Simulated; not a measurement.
A set of 12 reactions (substitution), with CCSD(T)/CBS values in kJ/mol:

```csv
reaction,ΔE
`C[C@@H]1O[C@H]1F` + `OBS` → `COBS` + `FC1CO1`,71.0
`C[Se][AlH2]` + `C=C(N)O` → `C=C(N)OC` + `[AlH2][SeH]`,30.3
`C/C=N/C` + `CNCN` → `CNCNC` + `C=NC`,55.9
`CB([SiH3])[SiH3]` + `[OH][Hf]([Cl])([Cl])[Cl]` → `C[O][Hf]([Cl])([Cl])[Cl]` + `[SiH3]B[SiH3]`,90.9
`C[CH2][AlH][CH3]` + `[NH]=[Nb]([OH])([OH])[F]` → `C[O][Nb](=[NH])([OH])[F]` + `[CH3][AlH][CH3]`,27.7
`CO[SiH](O)C=O` + `[OH][Mg][Cl]` → `C[O][Mg][Cl]` + `O=C[SiH](O)O`,3.0
`C[C@H](F)[Si@H](F)Cl` + `N=CO` → `COC=N` + `FC[SiH](F)Cl`,57.2
`C[CH2][AlH][CH3]` + HBr → `[CH3][AlH][CH2]Br` + CH₄,-10.1
`OC(O)(O)[SiH2]F` + HCl → `OC(O)(O)Cl` + `F[SiH3]`,21.6
`C=CCCCCC` + `C=N` → `C=CN=C` + `CCCCC`,-1.6
`CO[Si](C)(F)[SeH]` + `C#CN` → `C#CNC` + `CO[SiH](F)[SeH]`,83.7
`C=C[Si](C)(N)O` + `C=C(N)O` → `C=COC(=C)N` + `C[SiH](N)O`,74.9
```

Program: an electronic-structure code. Geometries: PBE0-D4/def2-TZVP. ΔE: electronic, gas phase. CBS: MP2 limit from def2 TZ/QZ plus the TZ coupled-cluster correction, frozen cores. This one scheme is used for every species. DFT in def2-TZVPP. B3LYP here is the variant with VWN-RPA as its local correlation; programs differ in this. Elements past krypton have def2 core potentials. For Br, Hf, Mg, Nb, Se outer-core shells are correlated without core-valence functions, which leaves a few kJ/mol of doubt a bond. Scalar relativity is left out up to krypton. One conformer a species, not always the lowest.

Give the mean, mean absolute and largest difference (level minus CCSD(T)/CBS, kJ/mol) for: r2SCAN-D4, PBE0-D4, B3LYP-D4, ωB97M-V, B2PLYP, PBE, PBE0, HF/def2-TZVPP, SCS-MP2/def2-TZVPP, CCSD/def2-TZVPP, CCSD(T)/def2-TZVPP, MP2/def2-QZVPP, MP2/CBS(def2), CCSD/CBS(def2). (An estimate is asked.)

The program gave:
```json
{"level": "r2SCAN-D4", "mean": "-2.7", "mean absolute": "4.1", "largest": "-15.1"}
{"level": "PBE0-D4", "mean": "-1.3", "mean absolute": "2.8", "largest": "-9.3"}
{"level": "B3LYP-D4", "mean": "-4.6", "mean absolute": "4.7", "largest": "-9.6"}
{"level": "ωB97M-V", "mean": "-0.5", "mean absolute": "1.6", "largest": "-5.1"}
{"level": "B2PLYP", "mean": "-4.8", "mean absolute": "4.9", "largest": "-11.0"}
{"level": "PBE", "mean": "-4.6", "mean absolute": "5.7", "largest": "-18.7"}
{"level": "PBE0", "mean": "-2.9", "mean absolute": "4.2", "largest": "-13.8"}
{"level": "HF/def2-TZVPP", "mean": "-9.2", "mean absolute": "9.3", "largest": "-21.0"}
{"level": "SCS-MP2/def2-TZVPP", "mean": "-2.8", "mean absolute": "2.8", "largest": "-8.8"}
{"level": "CCSD/def2-TZVPP", "mean": "-1.6", "mean absolute": "2.4", "largest": "-7.4"}
{"level": "CCSD(T)/def2-TZVPP", "mean": "-1.6", "mean absolute": "2.1", "largest": "-6.2"}
{"level": "MP2/def2-QZVPP", "mean": "1.5", "mean absolute": "2.2", "largest": "4.4"}
{"level": "MP2/CBS(def2)", "mean": "2.3", "mean absolute": "3.1", "largest": "6.0"}
{"level": "CCSD/CBS(def2)", "mean": "0.0", "mean absolute": "0.8", "largest": "1.6"}
```

The largest T1 diagnostic in the set is 0.021, for `[NH]=[Nb]([OH])([OH])[F]` (customary mark 0.02).

CCSD(T)/CBS is a level of theory with its own doubt, and the functionals carry their triple-zeta basis error, so these figures describe this set and don't rank the functionals.

Wall times of runs on species here (2 to 21 atoms): PBE0-D4/def2-TZVPP single point (46 runs), 0.2 to 16 s each on 2 to 4 threads, plus one NVIDIA H100 GPU for 5 of the runs; r2SCAN-D4/def2-TZVPP single point (46 runs), 0.6 to 19 s each on 2 to 4 threads, plus one NVIDIA H100 GPU for 5 of the runs; wB97M-V/def2-TZVPP single point (46 runs), 0.8 to 46 s each on 2 to 4 threads, plus one NVIDIA H100 GPU for 5 of the runs; CCSD(T)/def2-QZVPP single point (9 runs), 0.95 s to 9.2 min each on 2 to 4 threads, plus one NVIDIA H100 GPU for one of the runs; PBE0-D4/def2-TZVP relaxation (46 runs), 0.65 to 92 s each on 2 to 4 threads, plus one NVIDIA H100 GPU for 7 of the runs; PBE0-D4/def2-TZVP vibrational analysis (33 runs), 1.5 s to 3.6 min each on 2 to 4 threads, plus one NVIDIA H100 GPU for one of the runs. They ran on various AMD EPYC, Arm Neoverse and Intel Xeon processors (where recorded). Some hosts and some GPUs were shared, so the times are rough. The program was a development build.
